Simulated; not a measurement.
Task: Excited configurations of the uranium ion U+: one electron is placed in a higher orbital outside [Rn] 5f4. The ground configuration is [Rn] 5f3 7s2. Calculated with a radial shooting solver on a logarithmic mesh with Libxc functionals: Dirac Kohn-Sham, PBE, spin-unpolarised, spherical densities, point nucleus; open shells fill j = l - 1/2 first. Excitation = E - E(ground); binding = E(ion) - E, where the ion is the core of charge +2; n* = 2/sqrt(2 binding) in atomic units, and the quantum defect is n - n*.

| outer orbital | excitation (eV) | binding (eV) | n* | quantum defect | eigenvalue (eV) | <r> (bohr) |
|---|---|---|---|---|---|---|
| 6d3/2 | 2.222 | 9.736 | 2.364 | 3.636 | -6.391 | 3.174 |
| 6f5/2 | 8.470 | 3.488 | 3.950 | 2.050 | -2.479 | 8.840 |
| 7s1/2 | 0.606 | 11.352 | 2.190 | 4.810 | -8.671 | 3.898 |
| 7d3/2 | 7.412 | 4.546 | 3.460 | 3.540 | -3.423 | 7.937 |
| 7f5/2 | 9.606 | 2.352 | 4.811 | 2.189 | -1.778 | 15.06 |

Estimate the row for 7p1/2.

Result: excitation (eV) 3.646; binding (eV) 8.312; n* 2.559; quantum defect 4.441; eigenvalue (eV) -6.182; <r> (bohr) 4.767. The Delta-SCF ionisation energy is 11.958 eV (NIST Atomic Spectra Database: 11.6 eV, measured). Self-interaction in the functional shifts the binding energies and quantum defects, so they are the method's values and not measured ones. Spin polarisation and multiplet splitting are left out, so open shells lie too high by an amount that depends on their filling.

Beside tabulated values, note that spin-unpolarised runs miss the spin-polarisation part of the exchange energy of open shells.

Run times: 8 timed runs behind this took 0.21 to 0.24 s of wall time each (median 0.23 s), on one thread of Arm Neoverse V2. The hosts were shared, so the times are rough.
